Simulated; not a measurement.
Reactions of C2H8GaN (`C[NH][GaH][CH3]`).

Gas-phase electronic energies from the program, PBE0-D4/def2-TZVP geometries. CBS: MP2 limit from def2 TZ/QZ plus the TZ coupled-cluster correction, frozen cores. This one scheme is used for every species, atoms too. Double bonds are as drawn, so ΔE can hold a change between cis and trans. Open shells (•) are unrestricted, without spin–orbit coupling. Spin–orbit coupling would lower the free atoms: a little for C; clearly for Ga. Bonds to Ga, Ge are less sure, by a few kJ/mol each and by 10 to 20 or more in all where they break to atoms, as the def2 sets lack core-valence functions. Scalar relativity is left out up to krypton. Each species was taken in one conformer, which may not be the lowest. Close contacts that the SMILES don't draw, and that count in the energies: Ga···N 2.54 Å in `C[CH](N)[GaH2]`; S···Ga 2.84 Å in `[CH3][GaH][SiH2]S`.

| reaction | CCSD(T)/CBS(def2) (kJ/mol) |
| --- | --- |
| `C[NH][GaH][CH3]` + `NC/N=C/[SiH3]` → `[CH3][GaH]/[N]=C\[SiH3]` + `CNCN` | ? |
| `C[NH][GaH][CH3]` + H₂S → `C[NH][GaH][SH]` + CH₄ | ? |
| `C[NH][GaH][CH3]` + H₂ → `C[NH][GaH2]` + CH₄ | -31 |
| `C[NH][GaH][CH3]` + `CB(N)[SiH3]` → `[CH3][GaH][SiH3]` + `CNB(C)N` | -62 |
| `C[NH][GaH][CH3]` + H₂S → `[CH3][GaH][SH]` + CH₃NH₂ | -48 |
| `C[NH][GaH][CH3]` + `NCF` → `[CH3][GaH][NH]CF` + CH₃NH₂ | 2 |
| `C[NH][GaH][CH3]` → 2 C• + Ga• + 8 H• + N• | ? |
| `C[NH][GaH][CH3]` → `C[CH](N)[GaH2]` | 116 |
| `C[NH][GaH][CH3]` + `N=C[SiH3]` → `[CH3][GaH]/[N]=C\[SiH3]` + CH₃NH₂ | 23 |
| `C[NH][GaH][CH3]` + `S[SiH2][GeH3]` → `[CH3][GaH][SiH2]S` + `C[NH][GeH3]` | 64 |

**Question.** Fill in the missing values. (An estimate is asked.)

**Answer.** The program gave: `C[NH][GaH][CH3]` + `NC/N=C/[SiH3]` → `[CH3][GaH]/[N]=C\[SiH3]` + `CNCN`: +27.5 kJ/mol; `C[NH][GaH][CH3]` + H₂S → `C[NH][GaH][SH]` + CH₄: -105.1 kJ/mol; `C[NH][GaH][CH3]` → 2 C• + Ga• + 8 H• + N•: +4125.9 kJ/mol.

Largest T1 diagnostic: 0.015, for `[CH3][GaH]/[N]=C\[SiH3]`.

Wall-clock times of runs on species here (2 to 14 atoms): PBE0-D4/def2-TZVP relaxation (21 runs), 0.15 to 76 s each on 2 to 4 threads, plus one NVIDIA H100 GPU for 2 of the runs; PBE0-D4/def2-TZVP vibrational analysis (16 runs), 0.15 s to 4.4 min each on 2 to 4 threads, plus one NVIDIA H100 GPU for one of the runs. They ran on various AMD EPYC, Arm Neoverse and Intel Xeon processors (where recorded). Some hosts and some GPUs were shared, so the times are rough. The program was a development build.
